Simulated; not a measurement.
Initial-state core-level shifts of the radon ion Rn+ when its valence configuration changes from [Hg] 6p5. All-electron calculation, scalar-relativistic Kohn-Sham, PBE, spin-unpolarised, spherical densities, point nucleus. Program: a radial shooting solver on a logarithmic mesh with Libxc functionals. Shifts are changes of the shell-averaged eigenvalues in eV (positive: less bound).

[Xe] 4f14 5d10 6s1 6p6: 2s -1.760; 4p -1.773; 4d -1.770; 5p -1.704
[Xe] 4f13 5d10 6s2 6p6: 2s -25.887; 4p -23.065; 4d -22.437; 5p -9.766
[Xe] 4f14 5d9 6s2 6p6: 2s -7.533; 4p -7.100; 4d -7.090; 5p -5.878
[Xe] 4f14 5d9.5 6s2 6p5.5: 2s -3.754; 4p -3.545; 4d -3.540; 5p -2.948

Timing: 5 timed runs behind this took 0.22 to 0.24 s of wall time each (median 0.23 s), on one thread (processor not recorded).
